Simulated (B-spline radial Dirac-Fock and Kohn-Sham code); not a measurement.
# Run log: Cf

ΔSCF core binding energies without Breit or QED terms, calculated with a radial finite-basis atomic code.

Input (task.json):

```json
{"items": [{"Z": 98, "q": 0, "cfg": [[1, 0, 2], [2, 0, 2], [2, 1, 6], [3, 0, 2], [3, 1, 6], [3, 2, 10], [4, 0, 2], [4, 1, 6], [4, 2, 10], [4, 3, 14], [5, 0, 2], [5, 1, 6], [5, 2, 10], [5, 3, 10], [6, 0, 2], [6, 1, 6], [7, 0, 2]], "A": 251, "rrms": 5.8435, "do": "settings", "holes": ["K", "L3", "M5"],
  "settings": [{"rel": "dirac", "method": "hf", "nuc": "fermi", "radius_factor": 1.0, "rmax": 45.0, "h": 0.3, "order": 8, "points": 10, "c_factor": 1.0, "maxit": 60, "damp": 0.5, "ndamp": 3, "tol": 1e-08}]}]}
```

Command: `python xray2_run.py task.json out`

Ground-state iterations:

```
iter   energy (Ha)        error
   1   -33056.86988624  4.70e+00
   2   -33059.13357925  2.58e-01
   3   -33059.35978961  9.61e-02
   4   -33059.37508214  4.08e-02
   5   -33059.37696638  8.01e-03
   6   -33059.37720053  2.13e-03
   7   -33059.37722868  6.69e-04
   8   -33059.37723920  1.01e-04
   9   -33059.37724019  3.01e-05
  10   -33059.37724025  1.01e-05
  11   -33059.37724026  4.00e-07
```

The ground state converged in 11 iterations, with total energy -33059.37724 Ha, virial ratio 1.78841 and highest orbital energy -5.41 eV. ΔSCF binding energies: K (1s) 135861.2 eV, L3 (2p3/2) 19982.0 eV, M5 (3d5/2) 4260.7 eV.
